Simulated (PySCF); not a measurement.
# C₆H₄ClNO₂: calculation and literature

Geometry (Å), atoms numbered from 1 in this order:
```xyz
14

O    -2.8014    1.2094   -0.6574
N    -2.2482    0.1351   -0.7499
O    -2.7542   -0.8728   -1.1938
C    -0.8609    0.0479   -0.2902
C    -0.2507    1.1808    0.2192
C     1.0591    1.0980    0.6531
C     1.7289   -0.1154    0.5681
Cl    3.3587   -0.2180    1.1082
C     1.1091   -1.2475    0.0557
C    -0.2005   -1.1650   -0.3785
H    -0.8046    2.1081    0.2697
H     1.5640    1.9659    1.0562
H     1.6525   -2.1815    0.0000
H    -0.7162   -2.0248   -0.7835
```

One conformer, relativity neglected, one averaged value for each set of equivalent atoms, no solvent. Shielding tensors at B97-2/pcSseg-2 (GIAO); geometry: PBE0-D3(BJ)/def2-TZVP; PySCF.

Reference values: measured (solution, DMSO-d6; Viesser, Ducati, Tormena, Autschbach, PCCP 2018 (ESI)).
| atoms | quantity | reference | computed | computed, scaled |
| --- | --- | --- | --- | --- |
| C7 | δ $^{13}$C | 140.1 | 155.6 | 142.9 |

Reference values: measured (solution, CDCl3; Viesser, Ducati, Tormena, Autschbach, PCCP 2018 (ESI)).
| atoms | quantity | reference | computed | computed, scaled |
| --- | --- | --- | --- | --- |
| C7 | δ $^{13}$C | 141.6 | 155.6 | 142.9 |

Computed shifts are σ(ref) − σ with the named reference compound (TMS for H and C) calculated as an isolated molecule at the same level. The measured values may be among those fitted. Scaled to experiment by linear calibration (H and C: mostly CDCl3 data, vs TMS): $^{13}$C (scatter 2.0 ppm rms, 2.1 ppm with the 3 outliers that the fit left out, with a fitted term for attached Cl). Occasional misses reach two or three times the rms, and more in compound classes unlike the fitted ones.

**Question.** How far are the unscaled $^{13}$C shifts from the references?

**Answer.** Mean signed difference +14.75 ppm, mean absolute 14.75 ppm over 2 comparisons; the largest is +15.5 ppm at C7 (aromatic carbon bearing chlorine).

Carbons that carry Cl, above all several Cl atoms, come out too deshielded, partly because spin–orbit coupling is missing.

Run time: the B97-2/pcSseg-2 NMR shielding run behind this (14 atoms in its input) needed 2.6 min (wall time) on 2 threads of AMD EPYC, with a peak memory of 3 GiB. The host was shared, so the time is rough.
